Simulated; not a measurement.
Species: Bh3+. Configuration: [Rn] 5f14 6d4. All-electron calculation, Dirac Kohn-Sham, PBEsol, spin-unpolarised, spherical densities, finite nucleus; open shells are shared between the two j in proportion to 2j + 1; Fermi nuclear charge, rms radius 5.97 fm (estimated from 0.836 A^(1/3) + 0.57 fm). Program: a radial shooting solver on a logarithmic mesh with Libxc functionals.

Normalised radial functions P(r) = r R(r) (large component), r in bohr:

```
   r/bohr * 5f7/2 (the largest magnitude, 1.18, reaches the edge; | marks zero)
0.0005468                             *
0.0008558                             *
  0.00135                             *
  0.00213                             *
 0.003334                             *
 0.005261                             *
   0.0083                             *
  0.01299                             *
   0.0205                             *
  0.03208                             *
  0.05062                             | *
  0.07986                             |    *
    0.125                             |           *
   0.1972                             |              *
   0.3111                             |  *
    0.487         *                   |
   0.7684  *                          |
    1.203             *               |
    1.897                        *    |
    2.994                            *|
    4.686                             *
```

5f7/2: eigenvalue -62.539 eV, 1 radial node at r = 0.330 bohr, <r> = 0.842 bohr, 90 % of the charge inside 1.30 bohr.

The calculation behind this took 0.19 s of wall time on one thread (processor not recorded).
